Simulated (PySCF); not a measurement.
Cl₂Sr, charge -1, doublet, geometry from GFN2-xTB (such geometries of metal compounds can be far from the true shape) (a state made from the parent by changing its charge; the spin is typed, not shown lowest) (all electrons, no relativity) (in this run its highest filled SCF level lies above zero, so its values depend strongly on the basis, on diffuse functions most of all). Base run: BLYP/3-21G run with PySCF.

Here is a job for PySCF.
```python
from pyscf import gto, scf, dft

mol = gto.M(
    atom='''
Sr    0.21235741   -0.45476054    0.09368183
Cl    1.49087452    0.96121824   -1.82342040
Cl   -1.96555579    0.05530533    1.61401395
''',
    basis='3-21g',
    charge=-1,
    spin=1,
    verbose=4,
)

mf = dft.UKS(mol)
mf.xc = 'blyp'
mf.kernel()
```

Variants of this job, named by their change:

```
change                                                            ΔE vs base (eV)        outcome
----------------------------------------------------------------  ---------------  -------------
base                                                                         0.00      converged
charge = -1; multiplicity = 4                                                   -  not converged
reference = restricted open-shell                                            0.00      converged
charge = 0; multiplicity = 3                                                    -  not converged
charge = -1; multiplicity = 6                                                   -  not converged
charge = 0; multiplicity = 1                                           (withheld)      converged
charge = -1; multiplicity = 4; reference = restricted open-shell                -  not converged
charge = -2; multiplicity = 1                                                2.90      converged
charge = -1; multiplicity = 6; reference = restricted open-shell                -  not converged
charge = 1; multiplicity = 2                                                    -  not converged
```

Question: Fill in the missing entries.

Answer: 
- charge = 0; multiplicity = 1, ΔE vs base (eV): 1.35

Open shells are given as the SCF converged; they aren't shown to be the lowest states, and a large step between rows can be another state.

All states are at the same geometry, so the differences are vertical. Another spin state of an ion may lie lower. Anions depend strongly on diffuse functions, and one that lies above the neutral species isn't bound at this level. A row whose <S^2> is well above S(S+1) is a mixture of spin states.
